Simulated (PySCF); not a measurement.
C2H4BCl2I.
Structure used (PBE0-D3(BJ)/def2-SVP), in Å, numbered top down from 1:
```
atom  x, y, z in Å
Cl1    1.522    0.611    1.813
B2     1.418   -0.015    0.181
Cl3    2.897   -0.201   -0.736
C4     0.051   -0.496   -0.419
C5    -1.207    0.116    0.155
I6    -1.383    2.214   -0.343
H7     0.029   -1.588   -0.216
H8     0.075   -0.413   -1.517
H9    -2.121   -0.342   -0.242
H10   -1.227    0.083    1.251
```

Method used: PBE0-D3(BJ)/def2-SVP geometry optimisation, gas phase, def2 core potentials past Kr (PySCF).

Take the most abundant isotopes and a rigid rotor. The values belong to one conformer with, in the numbering `[Cl:1][B:2]([Cl:3])[CH2:4][CH2:5][I:6]`, Cl1–B2–C4–C5 26°, B2–C4–C5–I6 68°.

(1) What are A, B and C (GHz)?

(2) What kind of rotor is it?

(3) Is it planar, by Δ = Ic − Ia − Ib?

(4) Give the other two planar moments, Paa and Pbb, and the rms extents of the mass along the axes.

(5) Which lines would a microwave search look for?

(6) Estimate the classical rotational partition function at 25 K, 200 K and 500 K.

Answers

(1) Ia = 223.28, Ib = 961.02, Ic = 1028.38 u·Å²; 505379 MHz·u·Å²/I gives 2263, 525.9 and 491.4 MHz, that is A = 2.2634, B = 0.5259, C = 0.4914 GHz.

(2) A near-prolate asymmetric top: κ = (2 × 525.9 − 2263 − 491.4)/(2263 − 491.4) = -0.96.

(3) Not planar: Δ = Ic − Ia − Ib = -155.92 u·Å². For a rigid frame Δ = −2 Σ m c², so Σ m c² = 77.96 u·Å² lies off the ab plane: 15.03 from hydrogen and 62.93 from heavier atoms. The atom farthest from that plane is 2.36 Å away.

(4) Paa = Σ m a² = (Ib + Ic − Ia)/2 = 883.06 and Pbb = Σ m b² = (Ia + Ic − Ib)/2 = 145.32 u·Å². With the mass M = 235.88 u, the rms extents √(P/M) along a, b and c are 1.93, 0.78, 0.57 Å.

(5) The dipole components are |μa| = 0.44 D, |μb| = 0.40 D, |μc| = 2.08 D. The squared components, which scale the intensities, stand as 0.04 : 0.04 : 1.00 (a : b : c). Some lines, for components of 0.1 D or more:

| type | branch | J(Ka,Kc) | MHz | lower level (cm⁻¹) |
| --- | --- | --- | --- | --- |
| b | R | 3(0,3) ← 2(1,2) | 1346 | 0.159 |
| c | Q | 3(1,3) ← 3(0,3) | 1654 | 0.204 |
| c | Q | 2(1,2) ← 2(0,2) | 1704 | 0.102 |
| c | Q | 1(1,1) ← 1(0,1) | 1738 | 0.034 |
| a | R | 2(1,2) ← 1(1,1) | 2000 | 0.092 |
| a | R | 2(0,2) ← 1(0,1) | 2034 | 0.034 |
| a | R | 2(1,1) ← 1(1,0) | 2069 | 0.093 |
| b | R | 1(1,1) ← 0(0,0) | 2755 | 0.000 |
| c | R | 1(1,0) ← 0(0,0) | 2789 | 0.000 |
| a | R | 3(1,3) ← 2(1,2) | 3000 | 0.159 |
| a | R | 3(2,2) ← 2(2,1) | 3052 | 0.336 |
| a | R | 3(2,1) ← 2(2,0) | 3054 | 0.336 |
| a | R | 3(1,2) ← 2(1,1) | 3103 | 0.162 |
| b | Q | 2(2,1) ← 2(1,2) | 5316 | 0.159 |
| c | R | 3(2,1) ← 2(1,1) | 8267 | 0.162 |
| b | R | 3(3,0) ← 2(2,1) | 11826 | 0.336 |

(6) Point group C1, symmetry number σ = 1; q = (√π/σ)·√((kT/h)³/(ABC)), k/h = 20836.6 MHz/K: 27600 at 25 K, 623000 at 200 K, 2460000 at 500 K.

No frequency check. These are rigid-rotor constants of the computed structure; measured ground-state constants (B0) also hold zero-point vibration. Quadrupole hyperfine structure (11B, 35Cl, 127I) is left out.

Hardware: Intel Xeon 6975P-C, one thread, no GPU, shared host with 192 logical CPUs at a one-minute load of 103. Cost: 60 s, 0.54 GiB resident at most. These figures are those of the optimisation.
